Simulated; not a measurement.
Results of a calculation; reference values are marked as such.
The hassium ion Hs4+, configuration [Rn] 5f14 6d4.

Level of theory: non-relativistic Kohn-Sham, r2SCAN, spin-polarised, spherical densities, point nucleus; open shells are filled with parallel spins first (spin-orbit coupling, left out, can overturn this in heavy ions); meta-GGA in the generalised Kohn-Sham scheme; relativity is left out, which matters for an element this heavy (a radial shooting solver on a logarithmic mesh with Libxc functionals).

Energy parts (hartree):
part                       energy
total                 -37556.5486
kinetic                37550.2796
electron-nucleus      -88910.6115
Hartree                14369.6507
exchange-correlation    -565.8675

Orbitals (lengths in bohr, moments of r in powers of bohr; r(max) is where P^2 peaks):
orbital  occ.  eigenvalue (hartree)    r(max)      <r>       <r^4>   <1/r>
1s up       1             -5156.337  0.009293  0.01399   1.718e-07   107.4
1s down     1             -5156.337  0.009293  0.01399   1.718e-07   107.4
2s up       1             -926.6555   0.05004  0.05819  0.00002619   25.66
2s down     1             -926.6451   0.05004  0.05819  0.00002619   25.66
2p up       3             -901.0806   0.03867  0.04899  0.00001609   25.70
2p down     3             -901.0731   0.03867  0.04899  0.00001609   25.70
3s up       1             -247.9700    0.1339   0.1431   0.0008011   10.26
3s down     1             -247.9680    0.1339   0.1431   0.0008011   10.26
3p up       3             -235.0395    0.1250   0.1352   0.0006842   10.22
3p down     3             -235.0376    0.1250   0.1352   0.0006842   10.22
3d up       5             -210.8945   0.09692   0.1164   0.0004227   10.19
3d down     5             -210.8894   0.09692   0.1164   0.0004227   10.19
4s up       1             -69.62417    0.2858   0.2965     0.01371   4.807
4s down     1             -69.62190    0.2858   0.2965     0.01371   4.807
4p up       3             -63.29509    0.2814   0.2938     0.01365   4.734
4p down     3             -63.29175    0.2814   0.2938     0.01365   4.734
4d up       5             -51.42551    0.2675   0.2855     0.01310   4.601
4d down     5             -51.41975    0.2675   0.2855     0.01310   4.601
4f up       7             -34.77931    0.2207   0.2646     0.01089   4.412
4f down     7             -34.77333    0.2207   0.2646     0.01089   4.412
5s up       1             -17.57782    0.5646   0.5869      0.2043   2.333
5s down     1             -17.56669    0.5648   0.5872      0.2044   2.332
5p up       3             -14.85144    0.5746   0.6028      0.2329   2.249
5p down     3             -14.84079    0.5748   0.6030      0.2329   2.248
5d up       5              -9.93100    0.5966   0.6423      0.3199   2.067
5d down     5              -9.91987    0.5968   0.6422      0.3188   2.067
5f up       7              -3.77808    0.6480   0.7622      0.7842   1.699
5f down     7              -3.75720    0.6479   0.7580      0.7543   1.706
6s up       1              -3.93450     1.168    1.266       4.454   1.022
6s down     1              -3.83622     1.161    1.253       4.279   1.035
6p up       3              -3.08154     1.250    1.375       6.354  0.9330
6p down     3              -2.96593     1.239    1.359       6.074  0.9476
6d up       4              -1.74812     1.497    1.709       16.22  0.7391
6d down     0              -1.59774     1.472    1.693       16.13  0.7512

The highest occupied level is 6d up at -47.569 eV. For comparison, the ionisation energy in NIST's Atomic Spectra Database is 51.2 eV (semi-empirical). In exact Kohn-Sham theory the highest level is minus the ionisation energy, but local and semilocal functionals leave it too shallow, through self-interaction and a potential that decays too fast; potentials with the right tail come closer. The density falls to 0.001 e/bohr^3 at r = 3.34 bohr. Spin moment in Bohr magnetons: 4.

Timing: the calculation behind this needed 0.22 s (wall time) on one thread (processor not recorded).
